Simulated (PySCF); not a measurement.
Variants of one PySCF input: BeCl2

Base input, run as `OMP_NUM_THREADS=1 python input.py` with PySCF 2.14:

```python
from pyscf import gto, dft

mol = gto.M(
    atom='Be 0 0 0; Cl 0 0 1.8014; Cl 0 0 -1.8014',
    basis='lanl2dz',
    ecp={'Cl': 'lanl2dz'},
    charge=0,
    spin=0,
    verbose=3,
)
mf = dft.RKS(mol, xc='olyp')
mf.kernel()
mf.mulliken_pop()
mf.dip_moment()
print('orbital energies (hartree):', mf.mo_energy[..., max(0, mol.nelec[1]-3):mol.nelec[0]+3].round(4))
```

Base result: E(SCF) = -44.774294 Eh, μ(SCF) = 0.00 D. 

Run time: 2.1 s on 1 thread of Arm Neoverse N1 (shared host), peak memory 0.16 GiB.

Each row names what differs from the base; energies in brackets are changes from the base.

| change | result |
| --- | --- |
| basis set: lanl2dz → def2-svpd; core potential: on → off | E(SCF) = -935.026822 Eh, μ(SCF) = 0.00 D |
| geometry: coordinates × 1 → coordinates × 1.03 | E(SCF) = -44.774931 Eh (-0.0174 eV), μ(SCF) = 0.00 D |
| functional: olyp → hcth407 | E(SCF) = -44.954986 Eh, μ(SCF) = 0.00 D |
| integration grid: default → 2 | E(SCF) = -44.774294 Eh (+0.0000 eV), μ(SCF) = 0.00 D |
| spin (2S): 0 → 4; SCF type: RKS → UKS [a high spin state] | E(SCF) = -44.232530 Eh (+14.7421 eV), ⟨S²⟩ = 6.002, μ(SCF) = 0.00 D |
| cycle limit: 50 → 5 | not converged: SCF |
| cycle limit: 50 → 3 [unsound on purpose] | not converged: SCF |
| functional: olyp → pbe | E(SCF) = -44.726245 Eh, μ(SCF) = 0.00 D |
| charge: 0 → 2; SCF type: RKS → UKS [another spin of the ion may lie lower] [spin-contaminated] | E(SCF) = -43.649325 Eh (+30.6120 eV), ⟨S²⟩ = 1.002 |
| electric field along z (a.u.): none → 0.001 | E(SCF) = -44.774318 Eh (-0.0006 eV), μ(SCF) = 0.12 D |
| spin-free X2C: off → on [unsound on purpose] | stops with NotImplementedError |
| charge: 0 → -1; spin (2S): 0 → 1; SCF type: RKS → UKS [another spin of the ion may lie lower] [no diffuse functions for the anion] | E(SCF) = -44.724861 Eh (+1.3451 eV), ⟨S²⟩ = 0.753 |

Task: Order these changes by how far they move the SCF energy from the base, largest first: (1) electric field along z (a.u.): none → 0.001; (2) geometry: coordinates × 1 → coordinates × 1.03; (3) integration grid: default → 2.

Result: (2) -0.0174 eV, (1) -0.0006 eV, (3) +0.0000 eV.
